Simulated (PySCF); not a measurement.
Level dependence for SMILES C(C)C[CH2][GeH3], C4H12Ge

Geometry:
```csv
atom,x (Å),y (Å),z (Å)
C1,2.093,-0.040,0.295
C2,0.645,-0.187,0.732
C3,-0.094,-1.300,-0.001
C4,-1.535,-1.508,0.454
Ge5,-2.727,0.031,0.181
H6,2.602,0.772,0.837
H7,2.164,0.184,-0.782
H8,2.661,-0.967,0.475
H9,0.117,0.772,0.577
H10,0.600,-0.377,1.819
H11,0.468,-2.243,0.129
H12,-0.074,-1.091,-1.086
H13,-1.988,-2.357,-0.083
H14,-1.571,-1.768,1.526
H15,-2.494,1.134,1.233
H16,-2.488,0.638,-1.218
H17,-4.197,-0.424,0.280
```

Two-component X2C with spin–orbit coupling, PySCF, PBE0-D3(BJ)/def2-SVP geometry. At PBE/pcSseg-1 (x2c-TZVPall-2c with free s on Ge), spin–orbit X2C: σ(Ge, atom 5), ppm = 1704; σ(C4), ppm = 164.5; Vzz(Ge, atom 5), au = -0.173.

Question: How do these values move with PBE0/pcJ-1 (dyall-v2z on Ge), spin–orbit X2C; B3LYP/pcJ-1 (dyall-v2z on Ge), spin–orbit X2C; BHandHLYP/pcJ-1 (dyall-v2z on Ge), spin–orbit X2C; KT2/pcJ-1 (dyall-v2z on Ge), spin–orbit X2C; PBE/pcJ-1 (dyall-v2z on Ge), spin–orbit X2C?

Answer: 
```csv
level,"σ(Ge, atom 5), ppm","σ(C4), ppm","Vzz(Ge, atom 5), au",basis functions
"PBE0/pcJ-1 (dyall-v2z on Ge), spin–orbit X2C",1764,172.1,-0.132,311
"B3LYP/pcJ-1 (dyall-v2z on Ge), spin–orbit X2C",1729,165.1,-0.154,311
"BHandHLYP/pcJ-1 (dyall-v2z on Ge), spin–orbit X2C",1794,173.1,-0.193,311
"KT2/pcJ-1 (dyall-v2z on Ge), spin–orbit X2C",1777,172.0,-0.103,311
"PBE/pcJ-1 (dyall-v2z on Ge), spin–orbit X2C",1710,164.9,-0.105,311
```

σ(Ge, atom 5), ppm: from 1704 (PBE/pcSseg-1 (x2c-TZVPall-2c with free s on Ge), spin–orbit X2C) to 1794 (BHandHLYP/pcJ-1 (dyall-v2z on Ge), spin–orbit X2C). σ(C4), ppm: from 164.5 (PBE/pcSseg-1 (x2c-TZVPall-2c with free s on Ge), spin–orbit X2C) to 173.1 (BHandHLYP/pcJ-1 (dyall-v2z on Ge), spin–orbit X2C). Vzz(Ge, atom 5), au: from -0.193 (BHandHLYP/pcJ-1 (dyall-v2z on Ge), spin–orbit X2C) to -0.103 (KT2/pcJ-1 (dyall-v2z on Ge), spin–orbit X2C).

Cost: 6 timed runs behind this (inputs of 17 atoms) took 85 s to 5.9 min of wall time each (median 3 min), on one thread of Arm Neoverse N1 or Arm Neoverse V1. Among them: KT2/pcJ-1 Ge:dyall-v2z NMR shielding, 2.3 min; PBE/pcJ-1 Ge:dyall-v2z NMR shielding, 2.3 min; PBE0/pcJ-1 Ge:dyall-v2z NMR shielding, 3.6 min; B3LYP/pcJ-1 Ge:dyall-v2z NMR shielding, 5.4 min; BHandHLYP/pcJ-1 Ge:dyall-v2z NMR shielding, 5.9 min. Each time covers all that its run computed. The hosts were shared, so the times are rough.
